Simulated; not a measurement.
Reaction (silylene loss): `C[N]([SiH3])[ZnH]` → `C[NH][ZnH]` + `[SiH2]`

Gas-phase electronic energies from the program, PBE0-D4/def2-TZVP geometries. CBS: MP2 limit from def2 TZ/QZ plus the TZ coupled-cluster correction, frozen cores. This one scheme is used for every species. DFT in def2-TZVPP. B3LYP here is the variant with VWN-RPA as its local correlation; programs differ in this. HSE06 is defined as in plane-wave codes. Scalar relativity is left out up to krypton.

```csv
level,ΔE (kcal/mol),difference from CCSD(T)/CBS
LDA (SPW92),76.6,5.1
PBE-D4,70.2,-1.3
HSE06-D4,72.8,1.3
PBE,67.8,-3.7
B3LYP,66.0,-5.5
r2SCANh,75.2,3.7
HSE06,70.8,-0.7
BHLYP,69.8,-1.7
LC-ωPBE,73.7,2.2
CCSD/def2-SVP,68.6,-2.9
MP2/def2-TZVPP,75.4,3.9
SCS-MP2/def2-TZVPP,72.6,1.1
CCSD/def2-TZVPP,68.9,-2.6
SCS-MP2/def2-QZVPP,73.6,2.1
HF/CBS(def2),68.0,-3.5
CCSD/CBS(def2),70.3,-1.2
CCSD(T)/CBS,71.5,0
```

Largest T1 diagnostic among the species: 0.015.

The D4 term adds +3.9 kcal/mol with B3LYP and +2.1 kcal/mol with PBE0; it sums over pairs of atoms, weighted by their polarisabilities, and B3LYP, whose exchange is more repulsive, gets the larger term. At CCSD(T), def2-SVP lies −1.8 kcal/mol from the extrapolated value and def2-TZVPP −1.3 kcal/mol. From BLYP to BHLYP (50 % exact exchange), in def2-TZVPP and without D4, ΔE moves by +7.6 kcal/mol.

CCSD(T)/CBS has its own doubt, a few kJ/mol, so smaller differences from it don't rank the levels.

Wall times of runs on species here (3 to 11 atoms): CCSD(T)/def2-SVP single point, 0.15 s on 2 threads; PBE-D4/def2-TZVPP single point (3 runs), 0.3 to 1.6 s each on 2 to 4 threads; CCSD(T)/def2-QZVPP single point, 2.1 s on 2 threads; PBE0-D4/def2-TZVP vibrational analysis (3 runs), 0.9 to 85 s each on 2 to 4 threads. They ran on Intel Xeon 6985P-C or Intel Xeon Platinum 8581C (where recorded). Some hosts were shared with other jobs. The program was a development build.
